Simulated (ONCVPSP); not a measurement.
**Building the ONCV potential for Cs (Z = 55) (Wu-Cohen, scalar-relativistic).**

Input for ONCVPSP 4.0.1:

```
# ATOM AND REFERENCE CONFIGURATION
# atsym  z   nc   nv     iexc    psfile
  Cs 55.00    9    2  -118130      upf
#
#   n    l    f
    1    0    2.00
    2    0    2.00
    2    1    6.00
    3    0    2.00
    3    1    6.00
    3    2   10.00
    4    0    2.00
    4    1    6.00
    4    2   10.00
    5    0    2.00
    5    1    6.00
#
# PSEUDOPOTENTIAL AND OPTIMIZATION
# lmax
    2
#
#   l,   rc,      ep,       ncon, nbas, qcut
    0    3.00    0.00    3    7    3.30
    1    2.05    0.00    3    7    4.30
    2    2.75    0.17    4    8    3.30
#
# LOCAL POTENTIAL
# lloc, lpopt,  rc(5),   dvloc0
    4    5    1.75    3.00
#
# VANDERBILT-KLEINMAN-BYLANDER PROJECTORs
# l, nproj, debl
    0    1    0.60
    1    2    2.20
    2    1    1.70
#
# MODEL CORE CHARGE
# icmod, fcfact, rcfact
    3    2.25    1.65
#
# LOG DERIVATIVE ANALYSIS
# epsh1, epsh2, depsh
   -3.00    5.00    0.02
#
# OUTPUT GRID
# rlmax, drl
    6.00    0.01
#
# TEST CONFIGURATIONS
# ncnf
    4
# nvcnf
#   n    l    f
    3
    5    0    2.00
    5    1    6.00
    6    0    1.00
#
    3
    5    0    2.00
    5    1    6.00
    6    0    0.50
#
    3
    5    0    2.00
    5    1    6.00
    6    1    1.00
#
    3
    5    0    2.00
    5    1    5.00
    6    0    1.00
#
```

Command:

```bash
oncvpsp.x < Cs.dat > Cs.out
```

Output (shortened: citation, most of the input echo, consistency checks and plot data are left out):

```
ONCVPSP  (Optimized Norm-Conservinng Vanderbilt PSeudopotential)
scalar-relativistic version 4.0.1

#   n    l    f        energy (Ha)
    1    0    2.00    -1.3156665E+03
    2    0    2.00    -2.0653578E+02
    2    1    6.00    -1.8532164E+02
    3    0    2.00    -4.3084053E+01
    3    1    6.00    -3.6256696E+01
    3    2   10.00    -2.6224997E+01
    4    0    2.00    -8.2813859E+00
    4    1    6.00    -6.0978915E+00
    4    2   10.00    -2.9195986E+00
    5    0    2.00    -1.1757643E+00
    5    1    6.00    -6.8684279E-01

Reference configufation results
  iterations    22
  all-electron total energy (Ha)   -7.78597043D+03

Begin loop to  construct optimized pseudo wave functions
and semi-local pseudopoentials for all angular momenta

Calculating optimized projector #   1

 for l=   0

    Fraction of norm inside rc  0.969474
    Optimizing pswf for qcut=   3.31 a_B^-1,  ecut=   5.47 Ha
    Residual kinetic energy error=  7.74D-06 Ha

    Energy error per electron        Cutoff
         Ha          eV             Ha
         0.01000     0.27211        1.48
         0.00100     0.02721        2.30
         0.00010     0.00272        3.86
         0.00001     0.00027        5.72

   Wellstate for l =  1  n =  7
     eigenvalue =   1.5132
     asymptotic potential =   2.0132
     half-point radius =  4.1308

Calculating optimized projector #   1

 for l=   1

    Fraction of norm inside rc  0.543037
    Optimizing pswf for qcut=   4.30 a_B^-1,  ecut=   9.24 Ha
    Residual kinetic energy error=  4.20D-04 Ha

    Energy error per electron        Cutoff
         Ha          eV             Ha
         0.01000     0.27211        2.97
         0.00100     0.02721        8.09
         0.00010     0.00272       27.96
         0.00001     0.00027       54.80

Calculating optimized projector #   2

 for l=   1

    Fraction of norm inside rc  0.096462
    Optimizing pswf for qcut=   4.30 a_B^-1,  ecut=   9.24 Ha
    Residual kinetic energy error=  1.36D-03 Ha

    Energy error per electron        Cutoff
         Ha          eV             Ha
         0.01000     0.27211        6.35
         0.00100     0.02721        9.69
         0.00010     0.00272       27.28
         0.00001     0.00027       47.21

WARNING wellstate: moderately localized bound state found for n= 5 l=  2
WARNING scattering state with energy  0.05000000
WARNING will be used for the first projector

   Wellstate for l =  2  n =  6
     eigenvalue =   0.0500
     asymptotic potential =   0.5500
     half-point radius = 12.0224

Calculating optimized projector #   1

 for l=   2

    Fraction of norm inside rc  0.144648
    Optimizing pswf for qcut=   3.30 a_B^-1,  ecut=   5.44 Ha
    Residual kinetic energy error=  3.75D-05 Ha

    Energy error per electron        Cutoff
         Ha          eV             Ha
         0.01000     0.27211        2.54
         0.00100     0.02721        3.83
         0.00010     0.00272        5.03
         0.00001     0.00027        7.28

Construct Vanderbilt / Kleinmman-Bylander projectors

B matrix Hermiticity error, ll=   1
   1   2   -1.7166E-04

  Orthonormal projector coefficients  2.8684E+00  7.0720E-01

Model core correction analysis
  based on d2Exc/dn_idn_j

d2excae - all-electron derivatives

   -2.348063D-02   -2.022940D-02
   -2.022944D-02   -2.077932D-02

d2excps - pseudofunction derivatives with no core correction

   -3.758897D-02   -2.349306D-02
   -2.349393D-02   -2.377238D-02

rms 2nd derivative error    7.571528E-03

rmatch, rhocmatch    1.3527    2.0548

Teter function model core charge with specified parameters

d2excps - pseudofunction derivatives with core correction

   -2.414532D-02   -1.782736D-02
   -1.782722D-02   -1.984124D-02

rms 2nd derivative error    1.793201E-03

Pseudoatom total energy  -20.568138

Diagnostic tests using Vanderbilt-Kleinman-Bylander pseudopotentials
  1 or more projectors used as specified by nproj input data

   l    rcore       rmatch      e in        delta e   norm test  slope test

   0   3.0152015   3.1067496  -1.1757643   0.0000058   1.0000258   1.0000244

   1   2.0561064   2.1185342  -0.6868428   0.0000463   1.0000707   1.0002823
   1   2.0561064   2.1185342   1.5131572  -0.0000001   1.0002763   1.0002763

   2   2.7564279   2.8401190   0.0500000   0.0000010   1.0000011   1.0000011

 Testing for bound ghosts
   n   l    E NL Schr. Eq   E Basis Diag.   E Cutoff

   1   0       -1.175759       -1.175664     14.21

   2   1       -0.686796       -0.686327     52.43

   3   2       -0.159242       -0.153971     34.05

 Testing for highly-localized positive-energy ghosts
       l    <radius>/rc     E Basis Diag.   E Cutoff

Test configuration 0

   n   l     f        eae           eps        diff
   1   0  2.0000-1315.66645109
   2   0  2.0000 -206.53578422
   2   1  6.0000 -185.32163533
   3   0  2.0000  -43.08405284
   3   1  6.0000  -36.25669563
   3   2 10.0000  -26.22499653
   4   0  2.0000   -8.28138591
   4   1  6.0000   -6.09789147
   4   2 10.0000   -2.91959863
   5   0  2.0000   -1.17576435   -1.17575851    5.84D-06
   5   1  6.0000   -0.68684279   -0.68679646    4.63D-05

    Total energies and differences
      AE_ref= -7.78597043D+03  AE_tst= -7.78597043D+03  dif=  0.00D+00
      PS_ref= -2.05681381D+01  PS_tst= -2.05681381D+01  dif=  1.42D-14
      PSP excitation error= -1.42D-14

Test configuration 1

psatom: WARNING lschvkbb convergence error n,l,iter=   2   0   2
ea(ii),et,emin,emax -2.034990E-01 -2.238489E-01 -2.238489E-01 -2.238489E-01
run_config: WARNING for fully non-local PS atom, stg. 2
 WARNING no output for configuration 2

Test configuration 2

psatom: WARNING lschvkbb convergence error n,l,iter=   2   0   2
ea(ii),et,emin,emax -2.034990E-01 -2.238489E-01 -2.238489E-01 -2.238489E-01
run_config: WARNING for fully non-local PS atom, stg. 2
 WARNING no output for configuration 3

Test configuration 3

   n   l     f        eae           eps        diff
   1   0  2.0000-1315.52272231
   2   0  2.0000 -206.39217470
   2   1  6.0000 -185.17801152
   3   0  2.0000  -42.94052584
   3   1  6.0000  -36.11316719
   3   2 10.0000  -26.08146347
   4   0  2.0000   -8.13802425
   4   1  6.0000   -5.95455096
   4   2 10.0000   -2.77631604
   5   0  2.0000   -1.03334288   -1.03326466    7.82D-05
   5   1  6.0000   -0.54512862   -0.54507928    4.93D-05
   6   1  1.0000   -0.04658915   -0.04658866    4.90D-07

    Total energies and differences
      AE_ref= -7.78597043D+03  AE_tst= -7.78605972D+03  dif= -8.93D-02
      PS_ref= -2.05681381D+01  PS_tst= -2.06574304D+01  dif= -8.93D-02
      PSP excitation error=  6.64D-06

Test configuration 4

psatom: WARNING lschvkbb convergence error n,l,iter=   2   0   2
ea(ii),et,emin,emax -4.336907E-01 -4.770598E-01 -4.770598E-01 -4.770598E-01
run_config: WARNING for fully non-local PS atom, stg. 2
 WARNING no output for configuration 5
```

The run took about 3.1 s on one core of a shared server CPU.
